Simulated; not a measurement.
Ga2+, configuration [Ar] 3d10 4s1 (the NIST ground configuration).

All-electron calculation, scalar-relativistic Kohn-Sham, LDA (Slater exchange, VWN5 correlation), spin-unpolarised, spherical densities, finite nucleus; Fermi nuclear charge, rms radius 3.9973 fm. Program: a radial shooting solver on a logarithmic mesh with Libxc functionals.

Energy parts (hartree):
total: -1940.11787
kinetic: 1972.34175
electron-nucleus: -4656.91888
Hartree: 816.59122
exchange-correlation: -72.13195

Orbitals (lengths in bohr, moments of r in powers of bohr; <r^-3> diverges for s and p1/2):
orbital,occ.,eigenvalue (hartree),<r^-3>
1s,2,-375.9920,-
2s,2,-47.05417,-
2p,6,-41.10794,889.5
3s,2,-6.17085,-
3p,6,-4.37843,118.1
3d,10,-1.46078,11.83
4s,1,-0.97291,-

The highest occupied level is 4s at -26.474 eV. The density falls to 0.001 e/bohr^3 at r = 3.28 bohr. For comparison, the ionisation energy in NIST's Atomic Spectra Database is 30.726 eV (measured). In exact Kohn-Sham theory the highest level is minus the ionisation energy, but local and semilocal functionals leave it too shallow, through self-interaction and a potential that decays too fast; potentials with the right tail come closer. Summed over all electrons, <r^2> = 17.74 bohr^2, which gives a Langevin (diamagnetic) susceptibility term of -14.1 x 10^-6 cm^3/mol.

Beside tabulated values, note that spin-unpolarised runs miss the spin-polarisation part of the exchange energy of open shells.

Run time: the run behind this took 0.09 s (wall time) on one thread (processor not recorded).
